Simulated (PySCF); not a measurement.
Isomers of C6H15ClSi2, mass 178.040 u with the commonest isotopes. The calculation used PBE0/pcSseg-1 in PySCF (dipole) on a GFN2-xTB geometry, gas phase. One conformer each, none proved a minimum here; rigid rotors.

Question: Order these by rotational constant A, smallest first.
A. `[CH2:1]=[CH:2][Si@H:3]([Cl:4])[SiH2:5][C:6]([CH3:7])([CH3:8])[CH3:9]` with C1–C2–Si3–Cl4 -175°, C2–Si3–Si5–C6 51°
B. `[CH2:1]=[C:2]([CH3:3])[Si@@H:4]([Cl:5])[CH2:6][CH2:7][SiH2:8][CH3:9]` with C1–C2–Si4–Cl5 -114°, C2–Si4–C6–C7 180°, Si4–C6–C7–Si8 -178°, C6–C7–Si8–C9 -61°
C. `[CH3:1][CH:2]([CH3:3])[CH2:4]/[CH:5]=[C:6](\[Cl:7])[SiH2:8][SiH3:9]` with C1–C2–C4–C5 66°, C2–C4–C5–C6 -113°, C5–C6–Si8–Si9 -111°

Answer: A (1215 MHz), C (1537 MHz), B (1576 MHz).

Question: Order these by rotational constant B, largest first.
A. `[CH2:1]=[C:2]([CH3:3])[Si@@H:4]([Cl:5])[CH2:6][CH2:7][SiH2:8][CH3:9]` with C1–C2–Si4–Cl5 -114°, C2–Si4–C6–C7 180°, Si4–C6–C7–Si8 -178°, C6–C7–Si8–C9 -61°
B. `[CH3:1][CH:2]([CH3:3])[CH2:4]/[CH:5]=[C:6](\[Cl:7])[SiH2:8][SiH3:9]` with C1–C2–C4–C5 66°, C2–C4–C5–C6 -113°, C5–C6–Si8–Si9 -111°
C. `[CH2:1]=[CH:2][Si@H:3]([Cl:4])[SiH2:5][C:6]([CH3:7])([CH3:8])[CH3:9]` with C1–C2–Si3–Cl4 -175°, C2–Si3–Si5–C6 51°

Answer: C (654.2 MHz), B (451.0 MHz), A (421.0 MHz).

Question: Order these by rotational constant C, smallest first.
A. `[CH3:1][CH:2]([CH3:3])[CH2:4]/[CH:5]=[C:6](\[Cl:7])[SiH2:8][SiH3:9]` with C1–C2–C4–C5 66°, C2–C4–C5–C6 -113°, C5–C6–Si8–Si9 -111°
B. `[CH2:1]=[CH:2][Si@H:3]([Cl:4])[SiH2:5][C:6]([CH3:7])([CH3:8])[CH3:9]` with C1–C2–Si3–Cl4 -175°, C2–Si3–Si5–C6 51°
C. `[SiH3:1][CH2:2][CH2:3][SiH2:4][C@@H:5]([Cl:6])[CH:7]1[CH2:8][CH2:9]1` with Si1–C2–C3–Si4 72°, C2–C3–Si4–C5 173°, C3–Si4–C5–Cl6 -63°, Si4–C5–C7–C8 85°
D. `[CH2:1]=[C:2]([CH3:3])[Si@@H:4]([Cl:5])[CH2:6][CH2:7][SiH2:8][CH3:9]` with C1–C2–Si4–Cl5 -114°, C2–Si4–C6–C7 180°, Si4–C6–C7–Si8 -178°, C6–C7–Si8–C9 -61°

Answer: D (372.8 MHz), C (385.2 MHz), A (426.0 MHz), B (537.2 MHz).

| SMILES | point group | Ia (u·Å²) | Ib (u·Å²) | Ic (u·Å²) | κ | μa (D) | μb (D) | μc (D) |
| --- | --- | --- | --- | --- | --- | --- | --- | --- |
| CC(C)C/C=C(\Cl)[SiH2][SiH3] | C1 | 328.75 | 1120.59 | 1186.26 | -0.96 | 0.86 | 0.88 | 1.19 |
| C=C[Si@H](Cl)[SiH2]C(C)(C)C | C1 | 416.10 | 772.52 | 940.74 | -0.65 | 1.22 | 1.73 | 0.10 |
| C=C(C)[Si@@H](Cl)CC[SiH2]C | C1 | 320.75 | 1200.31 | 1355.52 | -0.92 | 0.09 | 1.61 | 0.10 |
| [SiH3]CC[SiH2][C@@H](Cl)C1CC1 | C1 | 334.46 | 1104.25 | 1311.87 | -0.87 | 0.32 | 1.46 | 0.11 |

Time and hardware: 4 timed runs behind this (PBE0/pcSseg-1 NMR shielding; inputs of 24 atoms) needed 69 s to 2.9 min of wall time each, on one thread of various Arm Neoverse and Intel Xeon processors. The hosts were shared, so the times are rough.
